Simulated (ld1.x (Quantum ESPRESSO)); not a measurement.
**Logarithmic derivatives: tungsten (W), PAW**

```json
{
  "Element": "tungsten",
  "Generator": "ld1.x (Quantum ESPRESSO) 7.5",
  "Type": "PAW",
  "Functional": "PBE",
  "Relativity": "fully relativistic",
  "Frozen core": "[Kr] 4d10 4f14",
  "Valence charge": "14",
  "Reference configuration": "5s2 5p6 5d4 6s1 6p0 (charge +1)",
  "Partial waves": "5s (bound): rcut 1.55, rcutus 1.90 bohr; 6s (bound): rcut 1.55, rcutus 1.90 bohr; 5p (bound): rcut 1.65, rcutus 2.25 bohr; 6p (bound, empty): rcut 1.65, rcutus 2.25 bohr; 5d (bound): rcut 1.45, rcutus 1.95 bohr; 5d channel at -0.25 Ry: rcut 1.45, rcutus 1.95 bohr",
  "Local potential": "all-electron potential smoothed inside 1.85 bohr (lloc = -1)",
  "Core correction": "Bessel-smoothed model core inside 1.90 bohr",
  "Augmentation charge": "PSQ, inside the norm-conserving radii"
}
```

Open shells are filled in proportion to 2j + 1 (rel_dist='average').

The phase is arctan(r·u′/u) with u = r·R(r), unwrapped; energies in Ry, scanned from -8 to 5 Ry. A pole is an energy at which the radial function vanishes at the test radius. The pseudo phase is shifted by a multiple of π to meet the all-electron one at the reference energy, and phase errors are pseudo minus all-electron; the curves can meet again beyond the range given. Levels narrower than the energy grid can be missing from the lists of poles.

For each channel, where are the poles, and over which energies does the pseudopotential scatter like the atom?

```csv
channel,radius (bohr),reference energy (Ry),"poles, all-electron","poles, pseudo",unbroken range about the reference energy with phases within 0.05 rad,phase error 1 Ry above the reference energy (rad)
s,2.46,-0.90,"-6.30, 2.49","-6.30, 2.51",the whole range,+0.000
p1/2,2.46,-0.54,"-4.14, 3.90","-4.14, 2.93",below 2.1,-0.035
p3/2,2.46,-0.48,"-3.35, 4.64","-3.25, 3.81",-2.9 to 0.4,-0.076
d3/2,2.46,-0.90,-0.12,-0.12,below 3.0,-0.000
d5/2,2.46,-0.84,0.00,0.00,below 3.0,+0.000
```

The ghost test of this file was not conclusive.

Phases in the d3/2 channel:

```
E (Ry)  all-electron  pseudo
 -8.00         1.419   1.419
 -7.76         1.417   1.417
 -7.52         1.414   1.414
 -7.28         1.411   1.411
 -7.04         1.408   1.408
 -6.80         1.405   1.405
 -6.56         1.401   1.401
 -6.32         1.397   1.397
 -6.08         1.393   1.393
 -5.84         1.389   1.389
 -5.60         1.384   1.384
 -5.36         1.379   1.379
 -5.12         1.373   1.373
 -4.88         1.367   1.367
 -4.64         1.361   1.361
 -4.40         1.353   1.353
 -4.16         1.345   1.345
 -3.92         1.335   1.335
 -3.68         1.324   1.324
 -3.44         1.311   1.311
 -3.20         1.296   1.296
 -2.96         1.277   1.277
 -2.72         1.254   1.254
 -2.48         1.223   1.224
 -2.24         1.182   1.182
 -2.00         1.122   1.122
 -1.76         1.023   1.024
 -1.52         0.836   0.836
 -1.28         0.393   0.393
 -1.04        -0.510  -0.510
 -0.80        -1.128  -1.128
 -0.56        -1.380  -1.380
 -0.32        -1.505  -1.506
 -0.08        -1.583  -1.583
  0.16        -1.638  -1.638
  0.40        -1.682  -1.682
  0.64        -1.721  -1.721
  0.88        -1.758  -1.758
  1.12        -1.797  -1.797
  1.36        -1.839  -1.839
  1.60        -1.888  -1.887
  1.84        -1.949  -1.947
  2.08        -2.029  -2.026
  2.32        -2.141  -2.134
  2.56        -2.308  -2.294
  2.80        -2.572  -2.544
  3.04        -2.974  -2.924
  3.28        -3.452  -3.389
  3.52        -3.838  -3.784
  3.76        -4.088  -4.046
  4.00        -4.245  -4.213
  4.24        -4.350  -4.324
  4.48        -4.423  -4.401
  4.72        -4.478  -4.458
  4.96        -4.520  -4.502
```

Run time: the run behind this took 4.3 s (wall time) on one thread (processor not recorded).
